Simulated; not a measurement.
Values are calculated unless marked as measured or tabulated.
The bohrium ion Bh11+, configuration [Rn] 5f10.

Level of theory: scalar-relativistic Kohn-Sham, exchange-only LDA, spin-polarised, spherical densities, point nucleus; open shells are filled with parallel spins first (spin-orbit coupling, left out, can overturn this in heavy ions) (a radial shooting solver on a logarithmic mesh with Libxc functionals).

Energy parts (hartree):
total: -41503.0272
kinetic: 53568.4325
electron-nucleus: -108774.9951
Hartree: 14291.2086
exchange: -587.6732

Orbitals (lengths in bohr, moments of r in powers of bohr; <r^-3> diverges for s and p1/2; r(90%) holds 90 % of the orbital's charge):
| orbital | occ. | eigenvalue (hartree) | r(90%) | <r> | <r^-3> |
|---|---|---|---|---|---|
| 1s down | 1 | -6279.077 | 0.0201 | 0.01063 | - |
| 1s up | 1 | -6279.077 | 0.0201 | 0.01063 | - |
| 2s up | 1 | -1255.968 | 0.0705 | 0.04466 | - |
| 2s down | 1 | -1255.966 | 0.0705 | 0.04466 | - |
| 2p up | 3 | -970.0484 | 0.0725 | 0.04413 | 93390 |
| 2p down | 3 | -970.0457 | 0.0725 | 0.04413 | 93390 |
| 3s up | 1 | -337.2546 | 0.171 | 0.1162 | - |
| 3s down | 1 | -337.2184 | 0.171 | 0.1162 | - |
| 3p up | 3 | -260.5610 | 0.187 | 0.1247 | 24100 |
| 3p down | 3 | -260.5217 | 0.187 | 0.1247 | 24100 |
| 3d up | 5 | -210.3960 | 0.177 | 0.1146 | 2255 |
| 3d down | 5 | -210.3633 | 0.177 | 0.1146 | 2256 |
| 4s up | 1 | -98.75007 | 0.355 | 0.2483 | - |
| 4s down | 1 | -98.72279 | 0.355 | 0.2483 | - |
| 4p up | 3 | -73.92159 | 0.397 | 0.2759 | 6853 |
| 4p down | 3 | -73.89613 | 0.397 | 0.2758 | 6853 |
| 4d up | 5 | -54.82028 | 0.419 | 0.2847 | 600.9 |
| 4d down | 5 | -54.79193 | 0.419 | 0.2846 | 600.9 |
| 4f up | 7 | -36.41303 | 0.414 | 0.2718 | 140.6 |
| 4f down | 7 | -36.37450 | 0.414 | 0.2717 | 140.7 |
| 5s up | 1 | -29.60214 | 0.694 | 0.4934 | - |
| 5s down | 1 | -29.49683 | 0.693 | 0.4929 | - |
| 5p up | 3 | -21.39524 | 0.800 | 0.5656 | 1917 |
| 5p down | 3 | -21.26925 | 0.800 | 0.5651 | 1924 |
| 5d up | 5 | -14.51635 | 0.918 | 0.6379 | 148.1 |
| 5d down | 5 | -14.38278 | 0.918 | 0.6378 | 148.4 |
| 6s up | 1 | -10.00719 | 1.38 | 0.9859 | - |
| 6s down | 1 | -9.91010 | 1.38 | 0.9897 | - |
| 5f up | 7 | -8.08289 | 1.14 | 0.7613 | 25.19 |
| 5f down | 3 | -7.95443 | 1.14 | 0.7639 | 25.09 |
| 6p up | 3 | -7.59631 | 1.63 | 1.168 | 458.2 |
| 6p down | 3 | -7.52801 | 1.64 | 1.174 | 449.8 |

The highest occupied level is 6p down at -204.85 eV. Summed over all electrons, <r^2> = 28.38 bohr^2, which gives a Langevin (diamagnetic) susceptibility term of -22.5 x 10^-6 cm^3/mol. The density falls to 0.001 e/bohr^3 at r = 2.43 bohr. Spin moment in Bohr magnetons: 4. For comparison, the ionisation energy in NIST's Atomic Spectra Database is 228 eV (theoretical). In exact Kohn-Sham theory the highest level is minus the ionisation energy, but local and semilocal functionals leave it too shallow, through self-interaction and a potential that decays too fast; potentials with the right tail come closer.

Cost: the run behind this took 0.39 s of wall time on one thread (processor not recorded).
